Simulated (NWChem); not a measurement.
```csv
,SMILES,formula,geometry optimised at
A,[Br][GaH2],GaH2Br,PBE0/def2-SVP
B,[F][Cd][F],CdF2,PBE0/def2-SVP
C,C[O][AlH][Cl],CH4AlClO,PBE0/def2-SVP
D,[CH3][GeH],"CH4Ge, singlet",PBE-D3(BJ)/def2-SVP
```

**Question.** Rank by dipole moment, lowest first, as NWChem gives it at M05-2X/def2-TZVP; def2 core potentials past Kr. Flexible species stand in one conformer each, which need not be the lowest.

**Answer.** B (0.00 D), D (0.76 D), C (1.15 D), A (1.96 D)
